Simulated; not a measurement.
The numbers below are computed, except where a source is named.
Species: Lr92+. Configuration: [Ne] 3s1. Level of theory: scalar-relativistic Kohn-Sham, PBE, spin-unpolarised, spherical densities, point nucleus (a radial shooting solver on a logarithmic mesh with Libxc functionals).

Radial electron density D(r) = 4 pi r^2 rho(r):

r (bohr)   D(r) (e/bohr)
0.0006021          23.05
0.0006734          26.31
0.0007472          29.69
0.0008291          33.46
0.00092            37.64
0.001021           42.24
0.001133           47.29
0.001267           53.26
0.001406           59.29
0.00156            65.78
0.001731           72.73
0.001921           80.08
0.002131           87.79
0.002384           96.39
0.002645           104.5
0.002935           112.7
0.003256           120.6
0.003613           128.2
0.004009           135.2
0.004485           141.7
0.004976           146.5
0.005521           150.0
0.006127           151.8
0.006798           151.8
0.007604           149.8
0.008437           146.3
0.009362           141.3
0.01039            135.4
0.01153            129.3
0.01279            123.8
0.01431            119.5
0.01587            118.0
0.01761            119.5
0.01954            124.5
0.02169            132.5
0.02406            142.9
0.02691            155.0
0.02986            164.9
0.03314            171.4
0.03677            172.4
0.0408             166.6
0.04563            152.6
0.05063            133.5
0.05618            110.7
0.06234            87.05
0.06917            65.24
0.07676            47.25
0.08585            33.06
0.09526            24.24
0.1057             18.39
0.1173             14.20
0.1301             10.73
0.1444             7.609
0.1615             4.713
0.1792             2.662
0.1989             1.307
0.2207            0.5479
0.2448            0.1932
0.2717           0.05627
0.3039           0.01179
0.3372          0.002169
0.3741         0.0003090

D(r) has 2 maxima, at r = 0.00648, 0.0356 bohr, and minima at 0.0159 bohr, inside which lie 1.92 electrons.

Cost: the calculation behind this took 0.06 s of wall time on one thread (processor not recorded).
